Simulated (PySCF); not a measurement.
All values below come from B3LYP-D3(BJ)/def2-TZVP // BP86-D3(BJ)/def2-SVP (PySCF). Isolated molecules, 0 K electronic values unless said otherwise. One relaxed conformer stands for a flexible species; it need not be the lowest. B3LYP has the VWN-RPA correlation part, as in Gaussian. 

Reference species: [W(OH)3(CH3)3] (neutral, multiplicity 1).

```json
{
  "coordination_number": "6",
  "LUMO": "-2.08 eV",
  "HOMO–LUMO gap": "5.29 eV"
}
```

After one change: the coordination number hardly moves; the LUMO falls by 0.32 eV; the HOMO–LUMO gap decreases by 0.30 eV.

Task: Which change was made? The new species is one of these.
A) [W(OH)4(CH3)2]
B) [W(OH)6]
C) [W(OH)5(CH3)]
D) [W(CH3)6]

Result: A, [W(OH)4(CH3)2]
